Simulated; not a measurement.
Program: an electronic-structure code.

Input:

```yaml
crystal:
  lattice:
    - [7.67918, 0.0, 0.0]
    - [0.0, 7.67918, 0.0]
    - [0.0, 0.0, 20.219735]
  atoms:
    - { symbol: H, position: [0.409392, 0.0, 0.0494566] }
    - { symbol: H, position: [0.090608, 0.0, 0.0494566] }
    - { symbol: H, position: [0.909392, 0.0, 0.0494566] }
    - { symbol: H, position: [0.590608, 0.0, 0.0494566] }
    - { symbol: H, position: [0.409392, 0.5, 0.0494566] }
    - { symbol: H, position: [0.090608, 0.5, 0.0494566] }
    - { symbol: H, position: [0.909392, 0.5, 0.0494566] }
    - { symbol: H, position: [0.590608, 0.5, 0.0494566] }
    - { symbol: Si, position: [0.25, 0.0, 0.0922613] }
    - { symbol: Si, position: [0.75, 0.0, 0.0922613] }
    - { symbol: Si, position: [0.25, 0.5, 0.0922613] }
    - { symbol: Si, position: [0.75, 0.5, 0.0922613] }
    - { symbol: Si, position: [0.25000401, 0.24914607, 0.15684338] }
    - { symbol: Si, position: [0.75002529, 0.25061866, 0.15663135] }
    - { symbol: Si, position: [0.25000676, 0.75011248, 0.16080385] }
    - { symbol: Si, position: [0.75001412, 0.74981111, 0.16021344] }
    - { symbol: Si, position: [4.993e-05, 0.24856752, 0.22134502] }
    - { symbol: Si, position: [0.49999433, 0.24846967, 0.22131441] }
    - { symbol: Si, position: [-0.00122509, 0.74761507, 0.2287895] }
    - { symbol: Si, position: [0.50124745, 0.74760071, 0.22877875] }
    - { symbol: Si, position: [-0.00478029, 0.00512466, 0.29193145] }
    - { symbol: Si, position: [0.5048075, 0.00509241, 0.29194611] }
    - { symbol: Si, position: [-0.00288108, 0.48966909, 0.2920054] }
    - { symbol: Si, position: [0.50293362, 0.48958371, 0.29192519] }
    - { symbol: Si, position: [0.25000668, 0.11135007, 0.33264436] }
    - { symbol: Si, position: [0.75003616, 0.09402132, 0.35254882] }
    - { symbol: Si, position: [0.2500757, 0.41288579, 0.34885046] }
    - { symbol: Si, position: [0.74997495, 0.40815891, 0.35151101] }
    - { symbol: Cl, position: [0.75016813, 0.00923115, 0.44956337] }
    - { symbol: Cl, position: [0.25060154, 0.49380204, 0.44650553] }
    - { symbol: Cl, position: [0.74955407, 0.49850549, 0.44777139] }
    - { symbol: C, position: [0.00849338, 0.51717287, 0.63624248] }
    - { symbol: F, position: [-0.13069027, 0.60647317, 0.61695008] }
    - { symbol: F, position: [0.00565659, 0.35973175, 0.60924664] }
    - { symbol: F, position: [0.15188612, 0.60060659, 0.61757941] }
    - { symbol: F, position: [0.00719801, 0.5023539, 0.70190556] }
magnetization:
  spin_polarized: true
basis:
  ecutwfc: 420.0
kpoints:
  mp_grid: { grid: [2, 2, 1] }
hamiltonian:
  xc: pbesol
  pseudopotentials: { kind: paw, paw: { folder: soft_1 } }
scf:
  occupations: { method: gaussian, width: 0.05 }
  lower_state_search: "off"
  max_iter: 86
neb:
  images: 7
  f_tol: 0.05
  initial_path: idpp
  max_iterations: 8
  constraints: [{ sites: [0, 1, 2, 3, 4, 5, 6, 7, 8, 9, 10, 11] }]
  final_atoms:
    - { symbol: H, position_ang: [0.40939201, 0.0, 0.04945663] }
    - { symbol: H, position_ang: [0.09060797, 0.0, 0.04945663] }
    - { symbol: H, position_ang: [0.90939198, 0.0, 0.04945663] }
    - { symbol: H, position_ang: [0.59060795, 0.0, 0.04945663] }
    - { symbol: H, position_ang: [0.40939201, 0.49999998, 0.04945663] }
    - { symbol: H, position_ang: [0.09060797, 0.49999998, 0.04945663] }
    - { symbol: H, position_ang: [0.90939198, 0.49999998, 0.04945663] }
    - { symbol: H, position_ang: [0.59060795, 0.49999998, 0.04945663] }
    - { symbol: Si, position_ang: [0.24999999, 0.0, 0.09226135] }
    - { symbol: Si, position_ang: [0.74999997, 0.0, 0.09226135] }
    - { symbol: Si, position_ang: [0.24999999, 0.49999998, 0.09226135] }
    - { symbol: Si, position_ang: [0.74999997, 0.49999998, 0.09226135] }
    - { symbol: Si, position_ang: [0.25015773, 0.24994203, 0.1560851] }
    - { symbol: Si, position_ang: [0.75014522, 0.25003762, 0.15598997] }
    - { symbol: Si, position_ang: [0.24986314, 0.74995598, 0.16098486] }
    - { symbol: Si, position_ang: [0.74991567, 0.75005533, 0.1610987] }
    - { symbol: Si, position_ang: [-0.00011903, 0.25012193, 0.22092236] }
    - { symbol: Si, position_ang: [0.50035785, 0.25014541, 0.22097176] }
    - { symbol: Si, position_ang: [8.96e-05, 0.75047011, 0.22984939] }
    - { symbol: Si, position_ang: [0.49966483, 0.75050961, 0.22985536] }
    - { symbol: Si, position_ang: [-0.00021783, 0.0099523, 0.29277418] }
    - { symbol: Si, position_ang: [0.49993175, 0.00996895, 0.2928546] }
    - { symbol: Si, position_ang: [-0.00016118, 0.49060694, 0.29249319] }
    - { symbol: Si, position_ang: [0.4998074, 0.4906777, 0.29252848] }
    - { symbol: Si, position_ang: [0.2497083, 0.09317054, 0.35168059] }
    - { symbol: Si, position_ang: [0.74989494, 0.09360273, 0.35177437] }
    - { symbol: Si, position_ang: [0.24981971, 0.40785364, 0.351635] }
    - { symbol: Si, position_ang: [0.74985185, 0.40850723, 0.35157126] }
    - { symbol: Cl, position_ang: [0.25001801, 0.00607392, 0.44834042] }
    - { symbol: Cl, position_ang: [0.25098155, 0.49583729, 0.44811336] }
    - { symbol: Cl, position_ang: [0.75095797, 0.49776239, 0.44814911] }
    - { symbol: C, position_ang: [-0.08394627, 0.45880037, 0.6015909] }
    - { symbol: F, position_ang: [-0.24979515, 1.02371961, 0.42704665] }
    - { symbol: F, position_ang: [-0.04287619, 0.29183306, 0.6036531] }
    - { symbol: F, position_ang: [0.05261713, 0.55789007, 0.61491432] }
    - { symbol: F, position_ang: [-0.21519632, 0.49418917, 0.6419057] }
  order_check: false
```

Run as:

```bash
$ dft run input.yaml --threads 4 --pin off --max-ram 10240MiB --backend cpu --events-out ev --progress --plain --runs-dir out
```

**Question.** What does the program answer?

**Answer.** The program refused the input.

```
Error: 36 input errors — fix all and re-run
  1. invalid value for `neb.final_atoms`: atom 0 takes position alone, and under basis.gaussian position_ang alone
  2. invalid value for `neb.final_atoms`: atom 1 takes position alone, and under basis.gaussian position_ang alone
  3. invalid value for `neb.final_atoms`: atom 2 takes position alone, and under basis.gaussian position_ang alone
  4. invalid value for `neb.final_atoms`: atom 3 takes position alone, and under basis.gaussian position_ang alone
  5. invalid value for `neb.final_atoms`: atom 4 takes position alone, and under basis.gaussian position_ang alone
  6. invalid value for `neb.final_atoms`: atom 5 takes position alone, and under basis.gaussian position_ang alone
  7. invalid value for `neb.final_atoms`: atom 6 takes position alone, and under basis.gaussian position_ang alone
[...]
 34. invalid value for `neb.final_atoms`: atom 33 takes position alone, and under basis.gaussian position_ang alone
 35. invalid value for `neb.final_atoms`: atom 34 takes position alone, and under basis.gaussian position_ang alone
 36. invalid value for `neb.final_atoms`: atom 35 takes position alone, and under basis.gaussian position_ang alone
```

Run time: the PBEsol path search behind this (36 atoms in its input) lasted 0.03 s of wall time on 4 threads of Arm Neoverse V1. The host was shared, and the program was a development build.
